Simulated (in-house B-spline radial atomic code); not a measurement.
The fermium ion Fm³⁺ is squeezed into an impenetrable sphere of radius R (the orbitals vanish at R). Level of theory: Dirac-Kohn-Sham LDA VWN5, spherical fractional occupations, Fermi nucleus of rms radius 5.88517 fm; calculated with a radial B-spline atomic code at the basis-set limit.

Energies in eV above the free ion in [Rn] 5f11:

```json
{"R (bohr)": "9.24", "highest level (eV)": "-33.9", "[Rn] 5f11": "0", "[Xe] 4f14 5d9 5f12 6s2 6p6": "132.3", "[Xe] 4f14 5d10 5f12 6s2 6p5": "20.74"}
{"R (bohr)": "5.65", "highest level (eV)": "-33.9", "[Rn] 5f11": "0.006479", "[Xe] 4f14 5d9 5f12 6s2 6p6": "132.3", "[Xe] 4f14 5d10 5f12 6s2 6p5": "20.75"}
{"R (bohr)": "4.87", "highest level (eV)": "-33.8", "[Rn] 5f11": "0.06348", "[Xe] 4f14 5d9 5f12 6s2 6p6": "132.4", "[Xe] 4f14 5d10 5f12 6s2 6p5": "20.82"}
{"R (bohr)": "3.93", "highest level (eV)": "-33.2", "[Rn] 5f11": "0.9615", "[Xe] 4f14 5d9 5f12 6s2 6p6": "133.2", "[Xe] 4f14 5d10 5f12 6s2 6p5": "21.8"}
{"R (bohr)": "3.34", "highest level (eV)": "-31.4", "[Rn] 5f11": "5.155", "[Xe] 4f14 5d9 5f12 6s2 6p6": "137.3", "[Xe] 4f14 5d10 5f12 6s2 6p5": "26.1"}
{"R (bohr)": "3.23", "highest level (eV)": "-30.8", "[Rn] 5f11": "7.041", "[Xe] 4f14 5d9 5f12 6s2 6p6": "139.1", "[Xe] 4f14 5d10 5f12 6s2 6p5": "28"}
{"R (bohr)": "2.48", "highest level (eV)": "-19.5", "[Rn] 5f11": "59.96", "[Xe] 4f14 5d9 5f12 6s2 6p6": "191.4", "[Xe] 4f14 5d10 5f12 6s2 6p5": "79.7"}
{"R (bohr)": "2.01", "highest level (eV)": "3.38", "[Rn] 5f11": "242.9", "[Xe] 4f14 5d9 5f12 6s2 6p6": "374.6", "[Xe] 4f14 5d10 5f12 6s2 6p5": "254.9"}
{"R (bohr)": "1.98", "highest level (eV)": "5.76", "[Rn] 5f11": "266.4", "[Xe] 4f14 5d9 5f12 6s2 6p6": "398.3", "[Xe] 4f14 5d10 5f12 6s2 6p5": "277.4"}
{"R (bohr)": "1.27", "highest level (eV)": "324", "[Rn] 5f11": "3007", "[Xe] 4f14 5d9 5f12 6s2 6p6": "3161", "[Xe] 4f14 5d10 5f12 6s2 6p5": "2881"}
```

(1) Does [Xe] 4f14 5d9 5f12 6s2 6p6 fall below [Rn] 5f11 under compression?

(2) Does [Xe] 4f14 5d10 5f12 6s2 6p5 fall below [Rn] 5f11 under compression?

The highest level is first positive in the row R = 2.01 bohr, pushed up by confinement above the zero of the free ion's potential. Each configuration is held fixed and needn't be the lowest in the sphere.

Results:

(1) No, it stays above over the whole range.

(2) Yes, between R = 1.98 and 1.27 bohr the order changes (near 1.92 bohr by linear interpolation).

Run times: 31 timed runs behind this needed 0.88 to 2.7 s of wall time each (median 1.1 s), on one thread (processor not recorded).
